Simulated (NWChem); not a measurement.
System: BNH₄F₂; SMILES of its parts FBF.N

Here is an NWChem input.

```
start job
memory heap 200 mb stack 900 mb global 1100 mb
geometry units angstroms
  B      0.420026     0.250733     0.000000
  H      1.645263     0.190498     0.000000
  F     -0.145495     0.752158     1.150077
  F     -0.145495     0.752158    -1.150077
  N     -0.091261    -1.345111     0.000000
  H      0.243234    -1.835451    -0.829749
  H      0.243234    -1.835451     0.829749
  H     -1.113584    -1.366097     0.000000
end
basis spherical
  * library def2-svp
end
dft
  xc slater vwn_5
  iterations 150
end
driver
  maxiter 120
end
task dft optimize
task dft freq
```

The level has its own optimisation; frequencies are unscaled.

Q: Give the results of this calculation. (LDA (Slater exchange, VWN5)/def2-SVP.) Quantities: r B–H (Å); r B–F (Å); r B–N (Å); highest harmonic frequency (cm⁻¹); lowest (cm⁻¹); zero-point energy (kcal/mol); dipole (D).

A: The r B–H (Å) is 1.242. The r B–F (Å) is 1.371, the r B–N (Å) is 1.647 and the highest harmonic frequency (cm⁻¹) is 3506. The lowest (cm⁻¹) comes out as 105, the zero-point energy (kcal/mol) is 35.5 and the dipole (D) comes out as 5.93.
